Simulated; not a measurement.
The numbers below are computed, except where a source is named.
All-electron atom: Np in [Rn] 5f4 6d1 7s2.

Level of theory: Dirac Kohn-Sham, PBE, spin-unpolarised, spherical densities, point nucleus; open shells fill j = l - 1/2 first (a radial shooting solver on a logarithmic mesh with Libxc functionals).

Energy parts (hartree):
total: -28879.5074
kinetic: 35664.2814
electron-nucleus: -74805.6767
Hartree: 10750.3032
exchange-correlation: -488.4153

Orbitals (lengths in bohr, moments of r in powers of bohr; r(90%) holds 90 % of the orbital's charge):
orbital  occ.  eigenvalue (hartree)  r(90%)
1s1/2       2             -4370.903  0.0249
2s1/2       2             -819.6243  0.0880
2p1/2       2             -790.3535  0.0762
2p3/2       4             -641.8069  0.0899
3s1/2       2             -207.6288   0.214
3p1/2       2             -194.3773   0.206
3p3/2       4             -160.0499   0.232
3d3/2       4             -139.2603   0.207
3d5/2       6             -132.3428   0.214
4s1/2       2             -53.25984   0.450
4p1/2       2             -47.28001   0.453
4p3/2       4             -38.28155   0.505
4d3/2       4             -28.81741   0.512
4d5/2       6             -27.16925   0.527
4f5/2       6             -14.72674   0.534
4f7/2       8             -14.29323   0.542
5s1/2       2             -11.89773   0.922
5p1/2       2              -9.56152   0.966
5p3/2       4              -7.40527    1.08
5d3/2       4              -3.99681    1.23
5d5/2       6              -3.67633    1.27
5f5/2       4              -0.15755    2.29
5f7/2       0              -0.12260    2.40
6s1/2       2              -1.81258    2.05
6p1/2       2              -1.13587    2.32
6p3/2       4              -0.78565    2.69
6d3/2       1              -0.09051    5.03
6d5/2       0              -0.07209    5.47
7s1/2       2              -0.15574    5.90

The highest occupied level is 6d3/2 at -2.463 eV. The configuration is held as typed, so some empty levels lie below it. The density falls to 0.001 e/bohr^3 at r = 5.32 bohr. Summed over all electrons, <r^2> = 102.6 bohr^2, which gives a Langevin (diamagnetic) susceptibility term of -81.3 x 10^-6 cm^3/mol. For comparison, the ionisation energy in NIST's Atomic Spectra Database is 6.266 eV (measured). In exact Kohn-Sham theory the highest level is minus the ionisation energy, but local and semilocal functionals leave it too shallow, through self-interaction and a potential that decays too fast; potentials with the right tail come closer.

Beside tabulated values, note that spin-unpolarised runs miss the spin-polarisation part of the exchange energy of open shells.

Time and hardware: the calculation behind this took 0.31 s of wall time on one thread (processor not recorded).
